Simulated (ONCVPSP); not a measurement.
Plane-wave convergence, ONCV potential for mendelevium (Md)

mendelevium, optimised norm-conserving Vanderbilt (ONCV), made with ONCVPSP 4.0.1 (PBE, scalar-relativistic). Core [Xe] 4f14 5d10, reference 5f13 6s2 6p6 (charge +2). Waves: 6s: rc 1.54 bohr, ncon 3, nbas 7, qcut 4.7 1/bohr, 3 projectors, debl 2.4 Ha; 6p: rc 3.10 bohr, ncon 4, nbas 8, qcut 4.4 1/bohr, 2 projectors, debl 3.6 Ha; d scattering state at 0.23 Ha: rc 3.10 bohr, ncon 4, nbas 8, qcut 4.3 1/bohr, 2 projectors, debl 1.7 Ha; 5f: rc 1.54 bohr, ncon 4, nbas 8, qcut 15.1 1/bohr, local. Local part: the f channel. Core correction: Teter function fitted to the true core (icmod 2), fcfact 0.25.

In the s channel the program set the typed energies aside and used -2.832, 0.250, 2.650 Ha. In the p channel the program set the typed energies aside and used -1.477, 0.050 Ha. In the d channel the program set the typed energies aside and used -0.476, 1.224 Ha.

Q: For each optimised wave give the share of its norm inside rc, the residual kinetic energy above qcut (Ha) and the cutoffs (Ha) for errors of 10, 1, 0.1 and 0.01 mHa per electron.

A:

```tsv
wave	norm inside rc	residual KE	10 mHa	1 mHa	0.1 mHa	0.01 mHa
6s	0.807	6.7e-03	10.4	52.4	89.8	not reached
s projector 2	0.035	3.2e-03	8.7	15.0	44.2	71.3
s projector 3	0.038	1.2e-02	11.5	24.0	49.7	98.4
6p	0.988	8.9e-07	5.1	6.5	7.8	8.9
p projector 2	0.173	4.2e-07	4.3	6.0	7.3	8.5
d projector 1	0.719	3.3e-06	4.7	6.3	7.6	9.1
d projector 2	0.159	2.7e-05	5.5	7.2	8.7	10.6
5f	0.849	7.4e-09	55.0	65.7	75.0	83.4
```

The occupied waves need 66 Ha and 90 Ha for 1 and 0.1 mHa. Note: ghosts flagged at negative energy: p at -50.4 eV, s at -19.1 eV; GHOST(+) flagged for d at 98.0 eV. A true bound ghost makes a file unfit for plane-wave use. 1 of 4 tests not solved or not reliable.

Run time: the ONCVPSP run behind this took 6.9 s of wall time on one thread (processor not recorded).
